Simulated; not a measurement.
All-electron atom: Np V in [Rn] 5f3.

All-electron calculation, scalar-relativistic Kohn-Sham, PBEsol, spin-polarised, spherical densities, finite nucleus; open shells are filled with parallel spins first (spin-orbit coupling, left out, can overturn this in heavy ions); Fermi nuclear charge, rms radius 5.7436 fm. Program: a radial shooting solver on a logarithmic mesh with Libxc functionals.

Energy parts (Ry):
| part | energy |
|---|---|
| total | -57477.5333 |
| kinetic | 67802.4223 |
| electron-nucleus | -145436.5503 |
| Hartree | 21102.2524 |
| exchange-correlation | -945.6577 |

Orbitals (lengths in bohr, moments of r in powers of bohr; <r^-3> diverges for s and p1/2):
\begin{tabular}{lrrrrrr}
orbital & occ. & eigenvalue (Ry) & <1/r> & <r^-3> & <r^4> & <r> \\ \hline
1s down & 1 & -8748.236 & 124.9 & - & 1.852e-07 & 0.01344 \\
1s up & 1 & -8748.236 & 124.9 & - & 1.852e-07 & 0.01344 \\
2s up & 1 & -1645.156 & 29.46 & - & 0.00002523 & 0.05642 \\
2s down & 1 & -1645.155 & 29.46 & - & 0.00002523 & 0.05642 \\
2p up & 3 & -1363.368 & 24.49 & 49710 & 0.00002317 & 0.05270 \\
2p down & 3 & -1363.367 & 24.49 & 49710 & 0.00002317 & 0.05270 \\
3s up & 1 & -419.1406 & 10.85 & - & 0.0008890 & 0.1456 \\
3s down & 1 & -419.1173 & 10.85 & - & 0.0008890 & 0.1456 \\
3p up & 3 & -341.0817 & 9.456 & 12110 & 0.001067 & 0.1500 \\
3p down & 3 & -341.0575 & 9.456 & 12110 & 0.001067 & 0.1500 \\
3d up & 5 & -274.1953 & 8.763 & 1333 & 0.0008251 & 0.1365 \\
3d down & 5 & -274.1763 & 8.764 & 1333 & 0.0008250 & 0.1365 \\
4s up & 1 & -109.7009 & 4.742 & - & 0.01787 & 0.3148 \\
4s down & 1 & -109.6849 & 4.742 & - & 0.01787 & 0.3149 \\
4p up & 3 & -84.19306 & 4.162 & 3202 & 0.02493 & 0.3395 \\
4p down & 3 & -84.17924 & 4.162 & 3202 & 0.02492 & 0.3395 \\
4d up & 5 & -58.82875 & 3.760 & 322.1 & 0.03123 & 0.3521 \\
4d down & 5 & -58.81360 & 3.760 & 322.0 & 0.03121 & 0.3520 \\
4f up & 7 & -32.08537 & 3.419 & 72.30 & 0.03538 & 0.3473 \\
4f down & 7 & -32.06216 & 3.419 & 72.30 & 0.03530 & 0.3473 \\
5s up & 1 & -26.83913 & 2.147 & - & 0.3176 & 0.6530 \\
5s down & 1 & -26.76072 & 2.151 & - & 0.3158 & 0.6521 \\
5p up & 3 & -18.89649 & 1.851 & 768.8 & 0.5235 & 0.7351 \\
5p down & 3 & -18.79334 & 1.855 & 773.0 & 0.5200 & 0.7338 \\
5d up & 5 & -10.60587 & 1.541 & 63.49 & 1.053 & 0.8592 \\
5d down & 5 & -10.47763 & 1.545 & 63.95 & 1.047 & 0.8575 \\
6s up & 1 & -6.44778 & 0.9389 & - & 6.828 & 1.407 \\
6s down & 1 & -6.31770 & 0.9334 & - & 6.978 & 1.413 \\
6p up & 3 & -4.42494 & 0.7671 & 140.2 & 14.38 & 1.686 \\
6p down & 3 & -4.32453 & 0.7594 & 136.3 & 14.88 & 1.699 \\
5f up & 3 & -3.11229 & 1.030 & 7.081 & 6.653 & 1.267 \\
5f down & 0 & -2.97826 & 1.024 & 7.013 & 7.108 & 1.280 \\
\end{tabular}

The highest occupied level is 5f up at -42.345 eV. The density falls to 0.001 e/bohr^3 at r = 3.39 bohr. Summed over all electrons, <r^2> = 47.12 bohr^2, which gives a Langevin (diamagnetic) susceptibility term of -37.3 x 10^-6 cm^3/mol. The spin density at the nucleus is -8.78 e/bohr^3 (1s 0.03, 2s -1.10, 3s -7.20, 4s 6.49, 5s -31.69, 6s 24.67).

Cost: the run behind this needed 0.28 s of wall time on one thread (processor not recorded).
